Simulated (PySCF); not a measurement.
**How methods differ on the electron affinity of Fr**

Fr⁻ [Rn] 7s2 (1S) → Fr [Rn] 7s1 (2S), as a difference of total energies. Computed with PySCF 2.14 in aug-cc-pVDZ-X2C (9s8p6d1f, 70 functions), with the spin-free X2C one-electron Hamiltonian (Gaussian nucleus). Correlated levels: valence: [Rn] frozen. The calculations carry no spin-orbit coupling.

| method | electron affinity (eV) |
| --- | --- |
| UHF | -0.061 |
| LDA | 0.621 |
| PBE | 0.530 |
| PBE0 | 0.485 |
| r2SCAN | 0.388 |
| TPSSh | 0.494 |
| MN15 | 0.939 |
| r2SCAN0 | 0.402 |
| MP2 (valence) | 0.234 |
| SCS-MP2 (valence) | 0.293 |

A negative affinity means that the anion lies above the atom at that level of theory.

In the anion the highest occupied orbital energy is positive at LDA, PBE, PBE0, r2SCAN, TPSSh, r2SCAN0, a self-interaction effect; the basis confines that electron, and the energy difference can still be sensible.
